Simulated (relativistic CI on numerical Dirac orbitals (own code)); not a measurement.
Inner-shell lines of Sb15+

Computed by Dirac-Coulomb-Breit CI, KLI orbitals optimised for each configuration, a model potential for QED, valence Slater integrals scaled by 0.9 (own radial code, finite nucleus).

CI space (outside the closed core [Ne] 3s2 3d10 4s2 4p6): 3p⁶, 3p⁵4d, 3p⁵5s, 3p⁵5d. Levels of other configurations are missing.

The table holds the strongest lines. The upper levels have an inner-shell vacancy. Auger decay, open to those above the ionisation limit, is not computed, and radiative decays to configurations outside the model are missing too. Absolute energies can be off by a few tenths of a per cent, so close lines can change order. LS names give the leading component, which can be well under half, for lower levels too. Brackets number the levels in order of energy.

```tsv
E (eV)	Upper	Lower	A (s⁻¹)	gA (s⁻¹)
782.42	3p⁵4d ³P°1 [3]	3p⁶ ¹S0 [1]	2.53e+10	7.60e+10
786.03	3p⁵4d ¹P°1 [8]	3p⁶ ¹S0 [1]	6.26e+12	1.88e+13
831.81	3p⁵4d ³D°1 [11]	3p⁶ ¹S0 [1]	2.89e+12	8.67e+12
889.43	3p⁵5s ¹P°1 [15]	3p⁶ ¹S0 [1]	5.08e+11	1.52e+12
936.84	3p⁵5s ³P°1 [17]	3p⁶ ¹S0 [1]	2.98e+11	8.93e+11
942.72	3p⁵5d ³P°1 [19]	3p⁶ ¹S0 [1]	2.86e+08	8.59e+08
943.88	3p⁵5d ¹P°1 [24]	3p⁶ ¹S0 [1]	2.70e+12	8.11e+12
990.90	3p⁵5d ³D°1 [27]	3p⁶ ¹S0 [1]	1.31e+12	3.92e+12
```

The calculation behind this took 0.2 s of wall time on one thread (processor not recorded).
